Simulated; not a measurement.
Ideal-gas functions of C₃H₄OSi (`C=C=C1O[SiH2]1`) at 800 K and 1 bar, from a frequency run at PBE0-D4/def2-TZVP.

Molar mass 84.15 g/mol, point group Cs (symmetry number 1), electronic degeneracy 1, moments of inertia 29.218, 232.463, 252.072 u Å². Harmonic wavenumbers (cm⁻¹, unscaled): 172, 182, 329, 502, 545, 629, 631, 644, 669, 781, 904, 945, 998, 1019, 1334, 1501, 2096, 2261, 2281, 3129, 3204.

Use S(trans) = R[1.5 ln M + 2.5 ln T − 1.1517]; rotational temperatures θ = 24.2544 K / I; S(rot) = R[ln(√π/σ · √(T³/θAθBθC)) + 1.5]; for each mode x = 1.438777 ν̃/T, S = R[x/(eˣ − 1) − ln(1 − e⁻ˣ)] and H = RT x/(eˣ − 1); 1 cm⁻¹ = 0.0119627 kJ/mol; R = 8.31446 J/(mol·K).

Q: By hand: the entropy, in J/(mol·K).

A: Translation 184.7. Rotation: θ = 0.8301, 0.1043, 0.0962 K, giving 120.5. Vibration, mode by mode: 18.10, 17.64, 12.80, 9.44, 8.81, 7.72, 7.70, 7.54, 7.26, 6.14, 5.13, 4.84, 4.48, 4.35, 2.78, 2.20, 0.93, 0.73, 0.71, 0.20, 0.18, in all 129.7. Electronic 0.0. Sum 434.9 J/(mol·K).

Q: By hand: H − E and G − E in kJ/mol, counted from the electronic energy.

A: Zero-point energy ½ × 24756 × 0.0119627 = 148.1; thermal vibration 55.9; translation, rotation and pV give 4 RT = 26.6. H − E = 230.6 kJ/mol, and G − E = 230.6 − 800 × 434.9/1000 = -117.3 kJ/mol.

Vibration gives 30 % of the entropy.

Wall-clock times of runs on this molecule (9 atoms): PBE0-D4/def2-TZVP relaxation, 45 s; PBE0-D4/def2-TZVP vibrational analysis, 2.3 min. They ran on 2 threads of Arm Neoverse V2. The hosts were shared with other jobs. The program was a development build.
